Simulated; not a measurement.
A set of 12 reactions (ligand exchange), with CCSD(T)/CBS values in kJ/mol:

| reaction | ΔE |
| --- | --- |
| `N[SiH]1C=N1` + H–F → `F[SiH]1C=N1` + NH₃ | -69.2 |
| `[GeH3][GeH2][GeH2][GeH2][GeH3]` + `[OH][GeH2][F]` → `[F][GeH2][O][GeH3]` + `[GeH3][GeH2][GeH2][GeH3]` | 9.4 |
| `O[SiH]1[NH][GeH2]1` + H₂S → `S[SiH]1[NH][GeH2]1` + H₂O | 31.9 |
| `CO[SiH](O)Br` + CH₃OH → `CO[SiH](Br)OC` + H₂O | -1.5 |
| `C=N[SiH](N)[SiH3]` + CH₃NH₂ → `CN[SiH](N)[SiH3]` + `C=N` | -13.6 |
| `C=C(Cl)[SiH2][AlH2]` + CH₃NH₂ → `CN[SiH2][AlH2]` + `C=CCl` | -12.1 |
| `[SiH3][SiH2][O][SnH3]` + `[OH][Sc]([Cl])[Cl]` → `[SiH3][O][Sc]([Cl])[Cl]` + `[SiH3][O][SnH3]` | -113.3 |
| `[NH2][Ti]([OH])([F])[F]` + HBr → `[OH][Ti]([F])([F])[Br]` + NH₃ | -80.0 |
| `C[SiH2]N(C)[SiH3]` + `C=CS` → `C=CS[SiH2]C` + `CN[SiH3]` | -0.8 |
| `FC[SiH]([SiH3])[SiH3]` + HCl → `FC[SiH]([SiH3])Cl` + SiH₄ | -90.6 |
| `[F][Zr]([F])([F])[Cl]` + `CC(C)N` → `CC(C)[NH][Zr]([F])([F])[F]` + HCl | 80.9 |
| `C[SiH](O)BO` + CH₃OH → `CO[SiH](C)O` + `BO` | -149.4 |

Calculated with an electronic-structure code (gas phase, PBE0-D4/def2-TZVP geometries, no zero-point term in ΔE). CCSD(T)/CBS is the MP2 limit (def2-TZVPP, def2-QZVPP) plus CCSD(T) − MP2 in def2-TZVPP, frozen cores. This one scheme is used for every species. DFT in def2-TZVPP. B3LYP here is the variant with VWN-RPA as its local correlation; programs differ in this. Elements past krypton have def2 core potentials. For Br, Ge, Sc, Sn, Ti, Zr outer-core shells are correlated without core-valence functions, which leaves a few kJ/mol of doubt a bond. Scalar relativity is left out up to krypton. Each species was taken in one conformer, which may not be the lowest. Close contacts that the SMILES don't draw, and that count in the energies: Al···Cl 2.59 Å in `C=C(Cl)[SiH2][AlH2]`.

**Question.** Give the mean, mean absolute and largest difference (level minus CCSD(T)/CBS, kJ/mol) for: r2SCAN-D4, PBE0-D4, ωB97M-V, B2PLYP, r2SCAN, B3LYP, HF/def2-TZVPP, SCS-MP2/def2-TZVPP, CCSD/def2-TZVPP, CCSD(T)/def2-TZVPP, MP2/def2-QZVPP, SCS-MP2/def2-QZVPP, HF/CBS(def2), MP2/CBS(def2). (Estimate.)

**Answer.** Computed: 
```csv
level,mean,mean absolute,largest
r2SCAN-D4,1.2,4.2,9.2
PBE0-D4,4.5,7.2,20.8
ωB97M-V,0.7,3.2,6.1
B2PLYP,-1.4,5.7,8.8
r2SCAN,1.2,4.8,11.6
B3LYP,0.1,6.7,14.7
HF/def2-TZVPP,-6.2,16.4,-30.6
SCS-MP2/def2-TZVPP,-3.1,5.2,-11.9
CCSD/def2-TZVPP,-0.1,3.4,8.3
CCSD(T)/def2-TZVPP,0.3,2.0,5.2
MP2/def2-QZVPP,-2.6,3.6,-8.5
SCS-MP2/def2-QZVPP,-3.5,5.1,-13.0
HF/CBS(def2),-6.9,17.4,-34.1
MP2/CBS(def2),-2.5,4.1,-9.0
```

The largest T1 diagnostic in the set is 0.024, for `[NH2][Ti]([OH])([F])[F]` (customary mark 0.02).

CCSD(T)/CBS is a level of theory with its own doubt, and the functionals carry their triple-zeta basis error, so these figures describe this set and don't rank the functionals.

Wall-clock times of runs on species here (2 to 17 atoms): PBE0-D4/def2-TZVPP single point (43 runs), 0.15 to 13 s each on 2 to 6 threads, plus one NVIDIA H100 GPU for 8 of the runs; wB97M-V/def2-TZVPP single point (43 runs), 0.55 to 20 s each on 2 to 6 threads, plus one NVIDIA H100 GPU for 8 of the runs; MP2/def2-QZVPP single point (30 runs), 3.2 to 35 s each on 2 to 6 threads, plus one NVIDIA H100 GPU for 9 of the runs; PBE0-D4/def2-TZVP vibrational analysis (29 runs), 0.8 s to 3.3 min each on 2 to 4 threads, plus one NVIDIA H100 GPU for 2 of the runs. They ran on various AMD EPYC, Arm Neoverse and Intel Xeon processors (where recorded). Some hosts and some GPUs were shared with other jobs. The program was a development build.
